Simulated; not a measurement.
Reactions of CH3ClFSc (`[CH3][Sc]([F])[Cl]`).

Isolated molecules relaxed with PBE0-D4/def2-TZVP; ΔE leaves out vibrations. CCSD(T)/CBS adds triple-zeta CCSD(T) − MP2 to the extrapolated MP2 energy (def2 sets, frozen cores). This one scheme is used for every species. Functionals use def2-TZVPP. For Ge, Sc outer-core shells are correlated without core-valence functions, which leaves a few kJ/mol of doubt a bond. Scalar relativity is left out up to krypton. One conformer a species, not always the lowest.

```json
{"reaction": "`[CH3][Sc]([F])[Cl]` + H–F → `[F][Sc]([F])[Cl]` + CH₄", "MP2/CBS(def2) (kJ/mol)": "-240", "LDA (SPW92) (kJ/mol)": "-249", "CCSD(T)/CBS(def2) (kJ/mol)": "-239"}
{"reaction": "`[CH3][Sc]([F])[Cl]` + CH₄ → `[CH3][Sc]([CH3])[F]` + HCl", "MP2/CBS(def2) (kJ/mol)": "251", "LDA (SPW92) (kJ/mol)": "243", "CCSD(T)/CBS(def2) (kJ/mol)": "246"}
{"reaction": "`[CH3][Sc]([F])[Cl]` + CH₄ → `[CH3][Sc]([CH3])[Cl]` + H–F", "MP2/CBS(def2) (kJ/mol)": "248", "LDA (SPW92) (kJ/mol)": "258", "CCSD(T)/CBS(def2) (kJ/mol)": "247"}
{"reaction": "`[CH3][Sc]([F])[Cl]` + `[OH][Ge][Cl]` → `[OH][Sc]([F])[Cl]` + `[CH3][Ge][Cl]`", "MP2/CBS(def2) (kJ/mol)": "-85", "LDA (SPW92) (kJ/mol)": "-81", "CCSD(T)/CBS(def2) (kJ/mol)": "-83"}
{"reaction": "`[CH3][Sc]([F])[Cl]` + `[CH3][Al-]1([Cl])[O]C=CC=[O+]1` → `[F][Sc]([Cl])[Cl]` + `[CH3][Al-]1([CH3])[O]C=CC=[O+]1`", "MP2/CBS(def2) (kJ/mol)": "-46", "LDA (SPW92) (kJ/mol)": "-57", "CCSD(T)/CBS(def2) (kJ/mol)": "-46"}
{"reaction": "`[CH3][Sc]([F])[Cl]` + `O[SiH3]` → `[F][Sc]([Cl])[O][SiH3]` + CH₄", "MP2/CBS(def2) (kJ/mol)": "-230", "LDA (SPW92) (kJ/mol)": "-219", "CCSD(T)/CBS(def2) (kJ/mol)": "-226"}
{"reaction": "`[CH3][Sc]([F])[Cl]` + `O[SiH3]` → `[CH3][Sc]([Cl])[O][SiH3]` + H–F", "MP2/CBS(def2) (kJ/mol)": "12", "LDA (SPW92) (kJ/mol)": "33", "CCSD(T)/CBS(def2) (kJ/mol)": "15"}
{"reaction": "`[CH3][Sc]([F])[Cl]` + HCl → `[CH3][Sc]([Cl])[Cl]` + H–F", "MP2/CBS(def2) (kJ/mol)": "0", "LDA (SPW92) (kJ/mol)": "17", "CCSD(T)/CBS(def2) (kJ/mol)": "4"}
{"reaction": "`[CH3][Sc]([F])[Cl]` + H₂O → `[OH][Sc]([F])[Cl]` + CH₄", "MP2/CBS(def2) (kJ/mol)": "-201", "LDA (SPW92) (kJ/mol)": "-203", "CCSD(T)/CBS(def2) (kJ/mol)": "-197"}
{"reaction": "`[CH3][Sc]([F])[Cl]` + H–F → `[CH3][Sc]([F])[F]` + HCl", "MP2/CBS(def2) (kJ/mol)": "1", "LDA (SPW92) (kJ/mol)": "-15", "CCSD(T)/CBS(def2) (kJ/mol)": "-2"}
```

Largest T1 diagnostic: 0.016, for `[CH3][Al-]1([CH3])[O]C=CC=[O+]1`.

Wall-clock times of runs on species here (2 to 17 atoms): PBE0-D4/def2-TZVPP single point (19 runs), 0.15 to 5.5 s each on 2 to 4 threads, plus one NVIDIA H100 GPU for 3 of the runs; PBE0-D4/def2-TZVP relaxation (19 runs), 0.65 s to 1.9 min each on 2 to 4 threads, plus one NVIDIA H100 GPU for 4 of the runs; CCSD(T)/def2-TZVPP single point (19 runs), 0.25 s to 2.7 min each on 2 to 4 threads, plus one NVIDIA H100 GPU for 4 of the runs; PBE0-D4/def2-TZVP vibrational analysis (18 runs), 0.8 s to 2.1 min each on 2 to 4 threads, plus one NVIDIA H100 GPU for 3 of the runs. They ran on AMD EPYC 7R13 or Arm Neoverse V2 (where recorded). Some hosts and some GPUs were shared with other jobs. The program was a development build.
